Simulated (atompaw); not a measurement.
# PBE PAW (atompaw) dataset for Ta, scalar-relativistic all-electron reference.

Input for atompaw 4.2.0.5:

```
Ta 73
GGA-PBE scalarrelativistic loggrid 2001 logderivrange -7 5 301
6 6 5 4 0 0
6 1 0
5 2 3
0 0 0
c
c
c
c
v
v
c
c
c
v
v
c
c
v
c
2
2.65 2.30 2.15 2.50
n
n
y
0.65
n
custom rrkj vanderbiltortho besselshape
3 0.5 ultrasoft
1.60
2.65
2.20
2.65
2.65
2.65
PWSCFOUT
UPFDX 0.0125d0 UPFXMIN -7.d0 UPFZMESH 73.d0
END
```

Command:

```bash
atompaw < Ta.input > Ta.log
```

Output (summary file):

```
Completed calculations for Ta (AE)

 Exchange-correlation type: GGA, Perdew-Burke-Ernzerhof

 Radial integration grid is logarithmic
 r0 =   9.3554737E-05 h =   6.8294958E-03   n =      2001 rmax =   8.0000000E+01

 Scalar relativistic calculation

 AEatom converged in  43 iterations
   nz     =  73.00
   delta  =       8.884268174198E-16

 All Electron Orbital energies:
  n  l      occupancy      energy
  1  0      2.0000000E+00 -4.9517611E+03
  2  0      2.0000000E+00 -8.5075511E+02
  3  0      2.0000000E+00 -1.9489399E+02
  4  0      2.0000000E+00 -3.9735982E+01
  5  0      2.0000000E+00 -5.3656030E+00
  6  0      2.0000000E+00 -4.0001938E-01
  2  1      6.0000000E+00 -7.4547659E+02
  3  1      6.0000000E+00 -1.6358634E+02
  4  1      6.0000000E+00 -2.9468056E+01
  5  1      6.0000000E+00 -2.8957808E+00
  6  1      0.0000000E+00 -1.0224205E-01
  3  2      1.0000000E+01 -1.2708084E+02
  4  2      1.0000000E+01 -1.6330929E+01
  5  2      3.0000000E+00 -2.6392425E-01
  4  3      1.4000000E+01 -1.8157344E+00

 Total energy
   Total                    :   -31209.11876369288075

 ---
 Completed calculations for Ta (SC)

 Exchange-correlation type: GGA, Perdew-Burke-Ernzerhof

 Radial integration grid is logarithmic
 r0 =   9.3554737E-05 h =   6.8294958E-03   n =      2001 rmax =   8.0000000E+01

 Scalar relativistic calculation

 SCatom converged in   4 iterations
   nz     =  73.00
   delta  =       7.254095430517E-15

 Valence Electron Orbital energies:
  n  l      occupancy      energy
   5  0      2.0000000E+00 -5.3656030E+00
   6  0      2.0000000E+00 -4.0001938E-01
   5  1      6.0000000E+00 -2.8957808E+00
   6  1      0.0000000E+00 -1.0224205E-01
   5  2      3.0000000E+00 -2.6392425E-01

 Total energy
   Total                    :   -31209.11876368575395
   Valence                  :     -726.41009973644464

 PAW parameters:
       lmax =            2
         rc =    2.6668654622231638
        irc =         1503
   rc_shape =    2.3105347150828042
    rc_vloc =    2.1579984657412172
    rc_core =    2.5078758304909070
   Vloc: Non norm-conserving form with l= 3;e=   5.0000E-01
   Projector type: RRKJ pseudization + Vanderbilt ortho.
   Bessel compensation charge shape zeroed at   2.3105E+00

 Number of basis functions     6
 No.   n  nodes  l      Energy         Cp coeff         Occ
  1    5    4    0   -0.5365603E+01 -0.3457820E+00  0.2000000E+01
  2    6    5    0   -0.4000194E+00  0.2958618E+01  0.2000000E+01
  3    5    3    1   -0.2895781E+01 -0.9247365E+00  0.6000000E+01
  4    6    4    1   -0.1022421E+00  0.2354813E+02  0.0000000E+00
  5    5    2    2   -0.2639243E+00 -0.8153089E+01  0.3000000E+01
  6  999    3    2    0.6500000E+00 -0.1441041E+00  0.0000000E+00

 Eigenvalues of overlap operator (in the basis of projectors):
    1        5.89989235E-02
    2        2.01958573E-01
    3        9.48268054E-01
    4        1.61281266E+01
    5        1.78491333E+01
    6        1.59917701E+02

 Orbital leakage outside PAW augmentation regions
   orb  is_core?  %out_of_sphere
   1 0    T           0.00
   2 0    T           0.00
   3 0    T           0.00
   4 0    T           0.00
   5 0    F           0.12
   6 0    F          67.87
   2 1    T           0.00
   3 1    T           0.00
   4 1    T           0.00
   5 1    F           1.01
   6 1    F          91.67
   3 2    T           0.00
   4 2    T           0.00
   5 2    F          27.87
   4 3    T           0.06

 Summary of PAW energies
   Total valence energy     :   -726.40987162702402
   Smooth energy            :     36.25105714669596
   One center               :   -762.66092877372000
   Smooth kinetic           :     27.77059434175739
   Vloc energy              :     11.86705675133272
   Smooth exch-corr         :    -13.06527143647071
   One-center xc            :   -617.10422895301178
```

The run took about 15 s on one core of a shared server CPU.
